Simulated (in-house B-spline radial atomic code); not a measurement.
## One electron outside the [Xe] 4f14 5d10 6s2 6p6 core: Pa⁴⁺

Computed with a B-spline radial code for spherical atoms, no-pair Dirac-Coulomb Hamiltonian, finite nucleus. Rungs: frozen-core Dirac-Hartree-Fock (DHF); Brueckner orbitals from the second-order correlation potential; the same with the Coulomb interaction screened by the core and the hole-particle interaction summed; Breit and QED terms from differences of relaxed Dirac-Fock atoms, where computed. Partial waves beyond l = 6 are extrapolated. The tables show a selection of states; those near core-excited levels, with erratic corrections or far from their DHF start are never shown.

The lowest nd levels tend to come out too strongly bound in this method, by some 0.05 to 0.2 eV for each d electron where measurements exist, which shifts their lines and rates.

Removal energies (eV):

| state | DHF | second order | screened | Breit + QED | final |
| --- | --- | --- | --- | --- | --- |
| 5f5/2 | 41.7419 | 46.1586 | 45.3135 | - | - |
| 5f7/2 | 41.1013 | ? | ? | ? | ? |
| 6d3/2 | 37.6353 | 39.5051 | 39.2831 | 0.0131 | 39.2962 |
| 6d5/2 | 36.8605 | 38.5089 | 38.3553 | 0.0227 | 38.3781 |
| 7s1/2 | 34.0893 | 35.7139 | 35.3568 | -0.0467 | 35.3102 |
| 7p1/2 | 28.7827 | ? | ? | ? | ? |

What does correlation do to 5f7/2?

It adds 4.236 eV to the removal energy in second order and 3.445 eV with screening, giving 44.5467 eV before Breit and QED terms, which weren't computed for this state.

What does correlation do to 7p1/2?

It adds 1.259 eV to the removal energy in second order and 1.032 eV with screening; Breit and QED add -0.0315 eV, for a final 29.7836 eV.

How does the lowest state compare with the NIST ionisation energy?

5f5/2 is bound by 45.3 eV, without recoil; NIST lists 44.3 ± 0.4 eV (tabulated theory), a difference of +1 eV.

Electric-dipole lines from 5f5/2 (reduced matrix elements in atomic units, length form, static core polarisation, sign of DHF taken positive):

```json
{"upper": "6d3/2", "DHF": "1.927", "+ core polarisation": "1.285", "+ Brueckner": "1.209", "λ (nm)": "206.05", "A (s⁻¹)": "8.46e+07"}
{"upper": "6d5/2", "DHF": "0.5023", "+ core polarisation": "0.3538", "+ Brueckner": "0.3326", "λ (nm)": "178.77", "A (s⁻¹)": "6.54e+06"}
```

Magnetic hyperfine constants per unit nuclear g factor (MHz, nucleus as a uniformly magnetised ball; they apply to isotopes with nuclear spin):

```
state    DHF  + core polarisation  + Brueckner
7s1/2  44530                50650        54760
7p1/2  10950                12480        13990
```

What is the static scalar polarisability of 5f5/2?

7.127 bohr³: 6.165 from the core and 0.9621 from the valence electron, Pauli blocking included.

The calculation behind this took 6.6 min on one thread (processor not recorded).
